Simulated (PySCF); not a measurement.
# Vertical excitation energies

Compound: (Cl2In-mu-SMe)2, C₂H₆Cl₄In₂S₂.
Z-matrix (Å and degrees, PBE0-D3(BJ)/def2-SVP geometry), rows numbered from 1:
```
In
Cl  1  2.3535
Cl  1  2.3302  2  127.01
S   1  2.5576  2  105.88  3  -131.29
C   4  1.8300  1  101.61  2   -10.04
In  4  2.5613  1   83.51  2  -111.09
Cl  6  2.3300  4  108.74  1  -108.80
Cl  6  2.3520  4  104.31  1   112.65
S   6  2.5559  4   96.31  1     4.69
C   9  1.8299  1  102.28  2    11.50
H   5  1.0972  4  111.72  1   -17.75
H   5  1.0974  4  106.73  1   101.68
H   5  1.0967  4  108.54  1  -139.42
H  10  1.0974  9  106.66  1  -167.46
H  10  1.0969  9  108.67  1   -48.51
H  10  1.0973  9  111.50  1    73.12
```

Method used: TDDFT PBE0/def2-SVPD, vertical, gas phase, core orbitals frozen in the response, def2 core potentials past Kr in PySCF 2.14.0, density-fitted response routines. Spin–orbit coupling is left out.

```
state  E (eV)  E (kJ/mol)  λ (nm)       f  |μ| (D)   main configurations (H = HOMO, L = LUMO)
   S1    4.88         471   253.9  0.0001     0.06                                H→L+1 (96%)
   S2    4.95         478   250.3   0.054     1.70                                  H→L (90%)
   S3    5.08         490   244.0  0.0001     0.05                                H-1→L (91%)
   S4    5.29         510   234.5   0.147     2.71                 H-2→L (72%), H-3→L+1 (13%)
   S5    5.35         516   231.6   0.030     1.21    H-4→L (38%), H-1→L+1 (33%), H-5→L (11%)
   S6    5.36         518   231.1   0.014     0.82  H-3→L (55%), H-2→L+1 (20%), H-5→L+1 (15%)
   S7    5.46         527   226.9  0.0003     0.12                 H-6→L (57%), H-4→L+1 (23%)
   S8    5.50         531   225.4   0.109     2.29      H-5→L (40%), H-2→L (18%), H-4→L (14%)
   S9    5.58         538   222.4  0.0080     0.62  H-7→L (59%), H-9→L+1 (13%), H-5→L+1 (10%)
  S10    5.59         540   221.7   0.059     1.67  H-1→L+1 (28%), H-8→L (26%), H-6→L+1 (19%)
```

Triplets (Tamm–Dancoff): T1 4.39 eV, H→L (90%); T2 4.54 eV, H→L+1 (83%), H-1→L (14%); T3 4.81 eV, H-2→L (78%), H-3→L+1 (16%); T4 4.85 eV, H-2→L+1 (62%), H-3→L (27%).

The lowest singlet comes at 254 nm (471 kJ/mol) in the ultraviolet; it is dark (f under 0.0005); its leading configuration is HOMO→LUMO+1 (96%). The most intense listed level is S4 at 5.29 eV (234 nm, f = 0.147), 0.40 eV above S1. Löwdin shares by element: HOMO sulfur 69%, carbon 10% (atoms not listed hold the other 21%); LUMO indium 32%, sulfur 25% (atoms not listed hold the other 43%). Of the 10 states listed, 6 reach f = 0.01 and 3 stay under 0.0005. Orbital energies (eV): HOMO-3 -9.15, HOMO-2 -8.89, HOMO-1 -8.84, HOMO -8.48, LUMO -2.59, LUMO+1 -2.39, LUMO+2 -1.30. Weighted by f, the mean energy of these states is 5.36 eV. The vertical ionisation energy (ΔSCF) is 9.95 eV, 4.36 eV above S10. Singlets were solved by full linear response, triplets in the Tamm–Dancoff approximation.

One conformer stands for the species.

Time and hardware: the TDDFT PBE0/def2-SVPD run behind this (16 atoms in its input) needed 23 min on one thread of Arm Neoverse N1, with a peak memory of 1.6 GiB. The host was shared with other jobs.
